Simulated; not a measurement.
Species: Th. Configuration: [Rn] 6d2 7s1.75 7p0.25 (fractional occupations, a model configuration).

All-electron calculation, non-relativistic Kohn-Sham, PBE, spin-polarised, spherical densities, point nucleus; open shells are filled with parallel spins first (spin-orbit coupling, left out, can overturn this in heavy ions); relativity is left out, which matters for an element this heavy. Program: a radial shooting solver on a logarithmic mesh with Libxc functionals.

Energy parts (eV):
part                       energy
total                  -662966.74
kinetic                 662830.04
electron-nucleus      -1572440.49
Hartree                 258061.51
exchange-correlation    -11417.80

Orbitals (lengths in bohr, moments of r in powers of bohr; r(max) is where P^2 peaks; r(90%) holds 90 % of the orbital's charge):
orbital	occ.	eigenvalue (eV)	<r>	r(90%)	r(max)
1s down	1	-95963.68	0.01680	0.0299	0.01116
1s up	1	-95963.68	0.01680	0.0299	0.01116
2s up	1	-16561.99	0.07040	0.108	0.06041
2s down	1	-16561.95	0.07040	0.108	0.06041
2p up	3	-16009.82	0.05938	0.0957	0.04676
2p down	3	-16009.79	0.05938	0.0957	0.04676
3s up	1	-4140.124	0.1756	0.256	0.1635
3s down	1	-4140.107	0.1756	0.256	0.1635
3p up	3	-3871.634	0.1666	0.248	0.1533
3p down	3	-3871.617	0.1666	0.248	0.1533
3d up	5	-3370.178	0.1445	0.223	0.1196
3d down	5	-3370.152	0.1445	0.223	0.1196
4s up	1	-1030.439	0.3765	0.536	0.3579
4s down	1	-1030.413	0.3765	0.536	0.3579
4p up	3	-907.7337	0.3765	0.542	0.3548
4p down	3	-907.7051	0.3765	0.542	0.3548
4d up	5	-679.4062	0.3739	0.552	0.3428
4d down	5	-679.3708	0.3739	0.552	0.3428
4f up	7	-364.3991	0.3637	0.563	0.2929
4f down	7	-364.3616	0.3637	0.563	0.2929
5s up	1	-225.9150	0.7850	1.11	0.7433
5s down	1	-225.8190	0.7851	1.11	0.7433
5p up	3	-179.4042	0.8209	1.17	0.7683
5p down	3	-179.3151	0.8209	1.17	0.7683
5d up	5	-98.7716	0.9205	1.34	0.8323
5d down	5	-98.6858	0.9202	1.34	0.8324
6s up	1	-36.5728	1.735	2.46	1.595
6s down	1	-35.9046	1.724	2.44	1.587
6p up	3	-23.4778	1.943	2.78	1.746
6p down	3	-22.6302	1.929	2.77	1.735
6d up	2	-5.2314	2.837	4.32	2.288
6d down	0	-4.1721	2.884	4.44	2.274
7s up	1	-3.9545	4.539	6.58	3.972
7s down	0.75	-3.2516	4.713	6.88	4.059
7p up	0.25	-1.7504	5.820	8.62	4.908
7p down	0	-1.2617	6.203	9.27	5.119

The highest occupied level is 7p up at -1.750 eV. The configuration is held as typed, so some empty levels lie below it. Spin moment in Bohr magnetons: 2.5. The electron density at the nucleus is 5.258e+05 e/bohr^3. The spin density at the nucleus is 1.529 e/bohr^3 (1s 0.000, 2s -0.034, 3s -0.037, 4s 0.014, 5s 0.128, 6s -1.643, 7s 3.100). Summed over all electrons, <r^2> = 123.3 bohr^2, which gives a Langevin (diamagnetic) susceptibility term of -97.7 x 10^-6 cm^3/mol. Virial ratio -V/T = 2.00021. The density falls to 0.001 e/bohr^3 at r = 5.63 bohr.

Timing: the calculation behind this needed 0.35 s on one thread (processor not recorded).
